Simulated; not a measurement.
The lawrencium ion Lr72+, configuration [Ar] 3d10 4s2 4p1. Calculated with a radial shooting solver on a logarithmic mesh with Libxc functionals: non-relativistic Kohn-Sham, LDA (Slater exchange, Perdew-Wang correlation), spin-unpolarised, spherical densities, point nucleus; relativity is left out, which matters for an element this heavy.

Normalised radial functions P(r) = r R(r), r in bohr:

r	2p	4d
0.001952	0.0699	0.0003
0.002521	0.1133	0.0007
0.00323	0.1793	0.0015
0.004173	0.2851	0.0031
0.005348	0.4409	0.0064
0.006908	0.6794	0.0130
0.008852	1.0105	0.0256
0.01143	1.4788	0.0505
0.01465	2.0633	0.0952
0.01893	2.7756	0.1773
0.02426	3.4894	0.3113
0.03133	4.0920	0.5268
0.04015	4.3428	0.8181
0.05186	4.0766	1.1694
0.06646	3.2897	1.4482
0.08585	2.1562	1.4587
0.11	1.1188	0.9681
0.1421	0.4111	-0.1209
0.1821	0.1046	-1.4026
0.2352	0.0150	-2.2337
0.3015	0.0012	-2.0605
0.3894	0.0000	-1.1728
0.499	0.0000	-0.4029
0.6446	0.0000	-0.0694
0.826	0.0000	-0.0057
1.067	0.0000	-0.0002
1.367	0.0000	0.0000

2p: eigenvalue -26662 eV, 0 radial nodes, <r> = 0.0514 bohr, 90 % of the charge inside 0.0827 bohr. 4d (empty): eigenvalue -5004.2 eV, 1 radial node at r = 0.139 bohr, <r> = 0.257 bohr, 90 % of the charge inside 0.372 bohr.

The calculation behind this took 0.07 s on one thread (processor not recorded).
